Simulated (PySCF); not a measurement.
Species: C₆H₉FOSi.
Numbering: `[CH:1]#[C:2][C@@H:3]1[CH2:4][O:5][CH2:6][C@@H:7]([F:8])[SiH2:9]1` (hydrogens: H10 on C1; H11 on C3; H12, H13 on C4; H14, H15 on C6; H16 on C7; H17, H18 on Si9)

The same species was optimised twice, with GFN2-xTB and with PBE0-D3(BJ)/def2-SVP (PySCF), and the same property calculations (PySCF, gas phase) were run on both structures.

```csv
coordinate,GFN2-xTB,PBE0-D3(BJ)/def2-SVP,change
C1≡C2 (Å),1.197,1.213,+0.016
C7–Si9 (Å),1.923,1.909,-0.014
C3–Si9 (Å),1.913,1.901,-0.012
C6–C7 (Å),1.528,1.519,-0.009
C4–O5 (Å),1.406,1.397,-0.009
C2–C3 (Å),1.442,1.448,+0.006
C3–C4 (Å),1.542,1.546,+0.004
O5–C6 (Å),1.404,1.400,-0.004
C7–F8 (Å),1.391,1.389,-0.002
C2–C3–C4 (°),110.5,112.7,+2.2
C6–C7–Si9 (°),112.2,110.4,-1.8
C4–C3–Si9 (°),108.7,107.7,-1.0
C2–C3–Si9 (°),112.6,111.7,-0.9
C1–C2–C3 (°),178.7,178.0,-0.7
O5–C6–C7 (°),115.0,114.3,-0.7
F8–C7–Si9 (°),108.4,107.8,-0.6
C4–O5–C6 (°),115.4,115.9,+0.5
```

Rotational constants: A = 2480, B = 981.4, C = 786.5 MHz (GFN2-xTB) against A = 2472, B = 992.0, C = 804.5 MHz (PBE0-D3(BJ)/def2-SVP). Point groups within 0.08 Å: C1 and C1.

On the GFN2-xTB structure: HOMO (eV) -7.43 [PBE0/pcSseg-1]; LUMO (eV) 0.60 [PBE0/pcSseg-1]; dipole (D) 2.21 [PBE0/pcSseg-1]; GIAO shielding of C1 (ppm) 110.6 [PBE0/pcSseg-1]; GIAO shielding of C2 (ppm) 100.6 [PBE0/pcSseg-1]; GIAO shielding of C3 (ppm) 174.2 [PBE0/pcSseg-1]; GIAO shielding of C4 (ppm) 111.5 [PBE0/pcSseg-1]; GIAO shielding of O5 (ppm) 292.1 [PBE0/pcSseg-1]; GIAO shielding of C6 (ppm) 109.1 [PBE0/pcSseg-1]; GIAO shielding of C7 (ppm) 101.3 [PBE0/pcSseg-1]; GIAO shielding of F8 (ppm) 413.4 [PBE0/pcSseg-1].

Q: What do these properties become on the PBE0-D3(BJ)/def2-SVP structure?

A: 
```json
{"property": "HOMO (eV)", "level": "PBE0/pcSseg-1", "on GFN2-xTB": "-7.43", "on PBE0-D3(BJ)/def2-SVP": "-7.38", "change": "+0.05"}
{"property": "LUMO (eV)", "level": "PBE0/pcSseg-1", "on GFN2-xTB": "0.60", "on PBE0-D3(BJ)/def2-SVP": "0.61", "change": "+0.01"}
{"property": "dipole (D)", "level": "PBE0/pcSseg-1", "on GFN2-xTB": "2.21", "on PBE0-D3(BJ)/def2-SVP": "2.20", "change": "-0.01"}
{"property": "energy, GFN2-xTB geometry as zero (kcal/mol)", "level": "PBE0/pcSseg-1", "on GFN2-xTB": "0.0", "on PBE0-D3(BJ)/def2-SVP": "-0.9", "change": "-0.9"}
{"property": "GIAO shielding of C1 (ppm)", "level": "PBE0/pcSseg-1", "on GFN2-xTB": "110.6", "on PBE0-D3(BJ)/def2-SVP": "108.2", "change": "-2.4"}
{"property": "GIAO shielding of C2 (ppm)", "level": "PBE0/pcSseg-1", "on GFN2-xTB": "100.6", "on PBE0-D3(BJ)/def2-SVP": "100.3", "change": "-0.3"}
{"property": "GIAO shielding of C3 (ppm)", "level": "PBE0/pcSseg-1", "on GFN2-xTB": "174.2", "on PBE0-D3(BJ)/def2-SVP": "172.3", "change": "-1.9"}
{"property": "GIAO shielding of C4 (ppm)", "level": "PBE0/pcSseg-1", "on GFN2-xTB": "111.5", "on PBE0-D3(BJ)/def2-SVP": "111.3", "change": "-0.2"}
{"property": "GIAO shielding of O5 (ppm)", "level": "PBE0/pcSseg-1", "on GFN2-xTB": "292.1", "on PBE0-D3(BJ)/def2-SVP": "293.8", "change": "+1.7"}
{"property": "GIAO shielding of C6 (ppm)", "level": "PBE0/pcSseg-1", "on GFN2-xTB": "109.1", "on PBE0-D3(BJ)/def2-SVP": "110.0", "change": "+0.9"}
{"property": "GIAO shielding of C7 (ppm)", "level": "PBE0/pcSseg-1", "on GFN2-xTB": "101.3", "on PBE0-D3(BJ)/def2-SVP": "101.7", "change": "+0.4"}
{"property": "GIAO shielding of F8 (ppm)", "level": "PBE0/pcSseg-1", "on GFN2-xTB": "413.4", "on PBE0-D3(BJ)/def2-SVP": "417.6", "change": "+4.2"}
```

The heavy atoms differ by 0.068 Å rms after alignment. Among bonds between heavy atoms C1≡C2 changes most (+0.016 Å). Changes are differences of the printed values. Neither structure is proved a minimum here.

Wall times with 18 atoms in the input: PBE0/pcSseg-1 NMR shielding (2 runs), 36 to 85 s each; PBE0-D3(BJ)/def2-SVP geometry optimisation, 5 min. They ran on one thread of Arm Neoverse N1 (where recorded). This isn't a like-for-like benchmark. Some hosts were shared, so the times are rough.
